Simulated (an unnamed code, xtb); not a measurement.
**Isomers of C2H7NSeSi2 in order of energy**

3 gas-phase structures of C2H7NSeSi2, from a drawn sample of its isomers (lower ones may exist). Each was relaxed with GFN2-xTB; where two conformers were screened, the lower at r2SCAN-D4/def2-SVP is listed:

A. `N#CC[SiH2][Se][SiH3]`, a singlet
B. `C#C[Si@H]([SeH])N[SiH3]`, a singlet
C. `C[Si@H](C#N)[Se][SiH3]`, a singlet

Task: Make a reasoned guess at their ranking by r2SCAN-D4/def2-SVP single-point energy.

Result: Calculated order at r2SCAN-D4/def2-SVP: C (0.000), A (0.464), B (1.147) eV.

Energies above the lowest of each column, in eV; the last columns are at PBE0-D3(BJ)/def2-SVP geometries:

```
structure  GFN2-xTB  HF/STO-3G  r2SCAN-D4/def2-SVP  PBE0-D3(BJ)/def2-SVP  CCSD(T)/def2-SVP + ΔMP2/def2-TZVPP
        C     0.544      0.000               0.000                 0.000                               0.000
        A     0.000      0.833               0.464                 0.410                               0.563
        B     0.738      2.587               1.147                 1.139                               0.893
```

CCSD(T)/def2-SVP + ΔMP2/def2-TZVPP puts C lowest; GFN2-xTB picks A. Flexible structures stand in one conformer each, not always the lowest. The ΔMP2 step shifts differences by up to 0.330 eV, which makes them less sure. ΔMP2 is the change of the MP2 energy from the smaller to the larger basis.

Programs: unnamed code, xtb 6.7.1.

Wall-clock times with 13 atoms in the input: unnamed code (15 runs), 0.28 to 76 s each. They ran on 4 threads of Arm Neoverse V1. The times give a sense of scale. The hosts were shared, so the times are rough. The unnamed code was a development build.
